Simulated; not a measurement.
Abridged output of a molecular run:

```
Functional definition: HF
910 factors; integrals over basis functions are off by at most 1.1e-3 eV
mean field evaluation 1: about -18267.9124 eV, gradient 3.2e1 eV
mean field evaluation 2: about -18267.9158 eV, gradient 3.2e1 eV
mean field evaluation 4: about -18270.4613 eV, gradient 2.7e0 eV
mean field evaluation 8: about -18270.4895 eV, gradient 1.8e-4 eV
mean field -18270.48946684 eV, -671.4281037240 hartree, gradient 1.6e-6 eV, S^2 0.000000; 0 other end points of the search recorded, 0 dependent functions left out
12 core orbitals not correlated: weight in the atoms' cores, before any rotation towards them, 1.000 or more for the frozen orbitals, at most 0.000 for the correlated occupied ones
reference -18270.48946684 eV, -671.4281037240 hartree; 12, 12 occupied and 70, 70 virtual orbitals, 910 factors
second order -13.42205411 eV of doubles, -0.00000000 eV of singles
cycle   1  -14.22270602 eV  change   -8.0e-1 eV  update   8.8e-2
cycle   2  -14.62185043 eV  change   -4.0e-1 eV  update   2.6e-2
cycle   3  -14.70874673 eV  change   -8.7e-2 eV  update   1.3e-2
cycle   4  -14.70634618 eV  change    2.4e-3 eV  update   2.8e-3
cycle   5  -14.70522849 eV  change    1.1e-3 eV  update   1.0e-3
cycle   6  -14.70519359 eV  change    3.5e-5 eV  update   3.0e-4
cycle   7  -14.70512823 eV  change    6.5e-5 eV  update   1.2e-4
cycle   8  -14.70508662 eV  change    4.2e-5 eV  update   4.1e-5
cycle   9  -14.70508353 eV  change    3.1e-6 eV  update   1.6e-5
perturbative correction -0.31463504 eV, -0.0115626244 hartree
Total energy: -18285.50918541 eV, -671.9800682004 hartree
```

Its atoms:

Z-matrix (Å, degrees):
```
Si
C 1 1.841
F 1 1.604 2 111.3
H 1 1.486 2 111.1 3 118.9
H 1 1.486 2 111.1 3 -118.9
Al 2 1.954 1 116.7 3 -179.8
H 2 1.097 1 107.8 3 -58.3
H 2 1.097 1 107.7 3 58.7
H 6 1.586 2 119.7 1 -89.6
H 6 1.586 2 119.7 1 91.3
```

(1) Which basis set was used?
A. def2-TZVPP
B. def2-QZVPP
C. def2-SVP
D. def2-TZVPPD

(2) Write the keys of the input that set method, charge and spin (a neutral closed shell needs none for the last two).

## Answers

(1) C. It gives 94 functions.

(2) 
```yaml
correlation: {method: ccsd_t}
```

Wall-clock times of runs on this molecule (10 atoms): CCSD(T)/def2-SVP single point, 3.6 s; CCSD(T)/def2-TZVPP single point, 1.9 min. They ran on 2 threads of Arm Neoverse V1. The hosts were shared with other jobs. The program was a development build.
